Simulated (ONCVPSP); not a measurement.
## LDA (Perdew-Wang 92) ONCV dataset for Sc (Z = 21), non-relativistic all-electron reference.

The input file (ONCVPSP 4.0.1):

```
# ATOM AND REFERENCE CONFIGURATION
# atsym  z   nc   nv     iexc    psfile
  Sc 21.00    5    2  -001012      upf
#
#   n    l    f
    1    0    2.00
    2    0    2.00
    2    1    6.00
    3    0    2.00
    3    1    6.00
    3    2    1.00
    4    0    1.00
#
# PSEUDOPOTENTIAL AND OPTIMIZATION
# lmax
    2
#
#   l,   rc,      ep,       ncon, nbas, qcut
    0    2.35    0.00    4    9    2.40
    1    2.45    0.26    3    6    3.30
    2    2.85    0.00    4    9    5.60
#
# LOCAL POTENTIAL
# lloc, lpopt,  rc(5),   dvloc0
    4    5    2.25    0.00
#
# VANDERBILT-KLEINMAN-BYLANDER PROJECTORs
# l, nproj, debl
    0    1    1.60
    1    3    0.80
    2    2    3.90
#
# MODEL CORE CHARGE
# icmod, fcfact, rcfact
    2    0.30    0.60
#
# LOG DERIVATIVE ANALYSIS
# epsh1, epsh2, depsh
   -2.00    5.00    0.02
#
# OUTPUT GRID
# rlmax, drl
    6.00    0.01
#
# TEST CONFIGURATIONS
# ncnf
    4
# nvcnf
#   n    l    f
    2
    3    2    1.00
    4    0    2.00
#
    2
    3    2    1.00
    4    0    0.00
#
    2
    3    2    1.00
    4    0    1.50
#
    3
    3    2    0.00
    4    0    2.00
    4    1    1.00
#
```

Command:

```bash
oncvpspnr.x < Sc.dat > Sc.out
```

The program printed (shortened: citation, most of the input echo, consistency checks and plot data are left out):

```
ONCVPSP  (Optimized Norm-Conservinng Vanderbilt PSeudopotential)
scalar-relativistic version 4.0.1

#   n    l    f        energy (Ha)
    1    0    2.00    -1.6044776E+02
    2    0    2.00    -1.7466259E+01
    2    1    6.00    -1.4500178E+01
    3    0    2.00    -2.2477961E+00
    3    1    6.00    -1.4922304E+00
    3    2    1.00    -3.8069860E-01
    4    0    1.00    -3.6355898E-01

Reference configufation results
  iterations    24
  all-electron total energy (Ha)   -7.58413564D+02

Begin loop to  construct optimized pseudo wave functions
and semi-local pseudopoentials for all angular momenta

Calculating optimized projector #   1

 for l=   0

    Fraction of norm inside rc  0.184724
    Optimizing pswf for qcut=   2.40 a_B^-1,  ecut=   2.87 Ha
    Residual kinetic energy error=  6.22D-04 Ha

    Energy error per electron        Cutoff
         Ha          eV             Ha
         0.01000     0.27211        1.44
         0.00100     0.02721        2.72
         0.00010     0.00272       34.34
         0.00001     0.00027       44.30

WARNING wellstate: moderately localized bound state found for n= 4 l=  1
WARNING scattering state with energy  0.05000000
WARNING will be used for the first projector

   Wellstate for l =  1  n =  5
     eigenvalue =   0.0500
     asymptotic potential =   0.5500
     half-point radius = 10.1624

   Wellstate for l =  1  n =  5
     eigenvalue =   0.8500
     asymptotic potential =   1.3500
     half-point radius =  4.1656

   Wellstate for l =  1  n =  6
     eigenvalue =   1.6500
     asymptotic potential =   2.1500
     half-point radius =  4.7466

Calculating optimized projector #   1

 for l=   1

    Fraction of norm inside rc  0.088726
    Optimizing pswf for qcut=   3.30 a_B^-1,  ecut=   5.46 Ha
    Residual kinetic energy error=  1.92D-04 Ha

    Energy error per electron        Cutoff
         Ha          eV             Ha
         0.01000     0.27211        0.87
         0.00100     0.02721        2.38
         0.00010     0.00272       12.48
         0.00001     0.00027       28.67

Calculating optimized projector #   2

 for l=   1

    Fraction of norm inside rc  0.250540
    Optimizing pswf for qcut=   3.30 a_B^-1,  ecut=   5.46 Ha
    Residual kinetic energy error=  2.00D-02 Ha

    Energy error per electron        Cutoff
         Ha          eV             Ha
         0.01000     0.27211        6.59
         0.00100     0.02721       22.80
         0.00010     0.00272       37.87
         0.00001     0.00027       80.41

Calculating optimized projector #   3

 for l=   1

    Fraction of norm inside rc  0.154516
    Optimizing pswf for qcut=   3.30 a_B^-1,  ecut=   5.46 Ha
    Residual kinetic energy error=  7.32D-02 Ha

    Energy error per electron        Cutoff
         Ha          eV             Ha
         0.01000     0.27211        8.03
         0.00100     0.02721       24.78
         0.00010     0.00272       48.91
         0.00001     0.00027       99.35

   Wellstate for l =  2  n =  7
     eigenvalue =   3.5193
     asymptotic potential =   4.0193
     half-point radius =  4.6543

Calculating optimized projector #   1

 for l=   2

    Fraction of norm inside rc  0.889218
    Optimizing pswf for qcut=   5.60 a_B^-1,  ecut=  15.69 Ha
    Residual kinetic energy error=  1.31D-06 Ha

    Energy error per electron        Cutoff
         Ha          eV             Ha
         0.01000     0.27211        9.60
         0.00100     0.02721       11.63
         0.00010     0.00272       13.19
         0.00001     0.00027       14.46

Calculating optimized projector #   2

 for l=   2

    Fraction of norm inside rc  0.197491
    Optimizing pswf for qcut=   5.60 a_B^-1,  ecut=  15.69 Ha
    Residual kinetic energy error=  7.14D-04 Ha

    Energy error per electron        Cutoff
         Ha          eV             Ha
         0.01000     0.27211       13.29
         0.00100     0.02721       15.83
         0.00010     0.00272       40.93
         0.00001     0.00027       53.28

Construct Vanderbilt / Kleinmman-Bylander projectors

B matrix Hermiticity error, ll=   1
   1   2   -5.3885E-08
   1   3    9.8631E-08
   2   3    5.8057E-08

  Orthonormal projector coefficients -7.6887E+00 -2.6817E+00  1.0514E+00

B matrix Hermiticity error, ll=   2
   1   2    5.5042E-08

  Orthonormal projector coefficients -2.8855E+00 -1.3828E+00

Model core correction analysis
  based on d2Exc/dn_idn_j

d2excae - all-electron derivatives

   -2.358217D-02   -1.458351D-02
   -1.456565D-02   -4.180818D-02

d2excps - pseudofunction derivatives with no core correction

   -9.744311D-02   -2.617992D-02
   -2.618746D-02   -4.822108D-02

rms 2nd derivative error    3.796745E-02

amplitude prefactor, scale prefactor
   12.7852    1.1197

d2excps - pseudofunction derivatives with core correction

   -5.415883D-02   -1.867648D-02
   -1.866114D-02   -4.300704D-02

rms 2nd derivative error    1.557157E-02

Pseudoatom total energy   -1.385210

Diagnostic tests using Vanderbilt-Kleinman-Bylander pseudopotentials
  1 or more projectors used as specified by nproj input data

   l    rcore       rmatch      e in        delta e   norm test  slope test

   0   2.3586724   2.4302869  -0.3635590  -0.0000000   1.0000000   1.0000004

   1   2.4595378   2.5342147   0.0500000  -0.0001663   1.0000893   1.0000893
run_diag: lschvkbbe ERROR   2   2   1  60  8.49999995E-01  7.14999995E-01
   1   2.4595378   2.5342147   0.8500000  -0.1350000   0.1866875   0.2608473
run_diag: lschvkbbe ERROR   3   2   1  60  1.65000000E+00  1.43500000E+00
   1   2.4595378   2.5342147   1.6500000  -0.2150000   0.0872806   0.5209867

   2   2.8562947   2.9430180  -0.3806986  -0.0000002   1.0000000   0.9999995
   2   2.8562947   2.9430180   3.5193014  -0.0000002   0.9999998   0.9999998

 Testing for bound ghosts
   n   l    E NL Schr. Eq   E Basis Diag.   E Cutoff

   1   0       -0.363559       -0.357374     46.62

       1                       -1.547405     36.36  WARNING - GHOST(-)
   2   1       -0.237948       -0.223326     36.36

   3   2       -0.380699       -0.380655     54.41

 Testing for highly-localized positive-energy ghosts
       l    <radius>/rc     E Basis Diag.   E Cutoff

       0        0.405990       -0.173604     46.62  WARNING - GHOST(+)

Test configuration 0

   n   l     f        eae           eps        diff
   1   0  2.0000 -160.44775643
   2   0  2.0000  -17.46625919
   2   1  6.0000  -14.50017764
   3   0  2.0000   -2.24779615
   3   1  6.0000   -1.49223038
   3   2  1.0000   -0.38069860   -0.38069876   -1.60D-07
   4   0  1.0000   -0.36355898   -0.36355902   -3.34D-08

    Total energies and differences
      AE_ref= -7.58413564D+02  AE_tst= -7.58413564D+02  dif=  0.00D+00
      PS_ref= -1.38521048D+00  PS_tst= -1.38521048D+00  dif= -6.66D-16
      PSP excitation error=  6.66D-16

Test configuration 1

psatom: WARNING lschvkbb convergence error n,l,iter=   1   0  45
ea(ii),et,emin,emax -1.915500E-01 -2.107050E-01 -2.107050E-01 -2.107050E-01
run_config: WARNING for fully non-local PS atom, stg. 1
 WARNING no output for configuration 2

Test configuration 2

   n   l     f        eae           eps        diff
   1   0  2.0000 -160.76266317
   2   0  2.0000  -17.77552825
   2   1  6.0000  -14.80993866
   3   0  2.0000   -2.55437562
   3   1  6.0000   -1.79751850
   3   2  1.0000   -0.67055282   -0.67238677   -1.83D-03

    Total energies and differences
      AE_ref= -7.58413564D+02  AE_tst= -7.57940309D+02  dif=  4.73D-01
      PS_ref= -1.38521048D+00  PS_tst= -9.11915928D-01  dif=  4.73D-01
      PSP excitation error= -3.99D-05

Test configuration 3

   n   l     f        eae           eps        diff
   1   0  2.0000 -160.30852648
   2   0  2.0000  -17.32916277
   2   1  6.0000  -14.36289022
   3   0  2.0000   -2.11120785
   3   1  6.0000   -1.35592448
   3   2  1.0000   -0.24979622   -0.25060537   -8.09D-04
   4   0  1.5000   -0.25669017   -0.25720470   -5.15D-04

    Total energies and differences
      AE_ref= -7.58413564D+02  AE_tst= -7.58568401D+02  dif= -1.55D-01
      PS_ref= -1.38521048D+00  PS_tst= -1.54018322D+00  dif= -1.55D-01
      PSP excitation error=  1.36D-04

Test configuration 4

   n   l     f        eae           eps        diff
   1   0  2.0000 -160.41913330
   2   0  2.0000  -17.47598744
   2   1  6.0000  -14.50616211
   3   0  2.0000   -2.21501683
   3   1  6.0000   -1.45041712
   4   0  2.0000   -0.21736705   -0.21353344    3.83D-03
   4   1  1.0000   -0.09494647   -0.09231966    2.63D-03

    Total energies and differences
      AE_ref= -7.58413564D+02  AE_tst= -7.58532104D+02  dif= -1.19D-01
      PS_ref= -1.38521048D+00  PS_tst= -1.51731475D+00  dif= -1.32D-01
      PSP excitation error=  1.36D-02
```

oncvpspnr.x prints “scalar-relativistic version” in its banner although the run is non-relativistic.

Note: ghosts flagged at negative energy: p at -42.1 eV, s at -4.7 eV; no localised positive-energy state flagged. A true bound ghost makes a file unfit for plane-wave use.

The run took about 3.4 s on one core of a shared server CPU.
